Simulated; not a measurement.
These are the eigenvalues of the occupied orbitals of an atom or ion with whole-number occupations (eV). Method: Dirac Kohn-Sham, LDA (Slater exchange, Perdew-Wang correlation), spin-unpolarised, spherical densities, finite nucleus; Fermi nuclear charge, rms radius of each element as measured or else 0.836 A^(1/3) + 0.57 fm; computed with a radial shooting solver on a logarithmic mesh with Libxc functionals.

orbital  eigenvalue
1s1/2     -101053.0
2s1/2     -18494.49
2p1/2     -17819.24
2p3/2     -14913.50
3s1/2     -4582.230
3p1/2     -4272.194
3p3/2     -3613.005
3d3/2     -3105.245
3d5/2     -2967.742
4s1/2     -1128.809
4p1/2     -991.1290
4p3/2     -824.0999
4d3/2     -600.1332
4d5/2     -569.0415
4f5/2     -275.9155
4f7/2     -268.2888
5s1/2     -248.7820
5p1/2     -197.9591
5p3/2     -161.8453
5d3/2      -88.2136
5d5/2      -83.1795
6s1/2      -54.7666
6p1/2      -41.1762
6p3/2      -35.5896

Which element is it, and in what charge state? The configuration may be excited. Open shells, if any, are shared by 2j + 1.

Answer. Z = 87, francium, charge +3: Fr3+ in [Hg] 6p4. The list shows which subshells hold electrons but not how many an open one holds; the 1s level, -3713.6 hartree, gives Z - s = 86.2 by -(Z - s)^2/2, which with screening and relativity narrows Z to a few neighbours, and the depths of the outer levels then fix element, charge and occupations together.

Cost: the calculation behind this needed 0.2 s on one thread (processor not recorded).
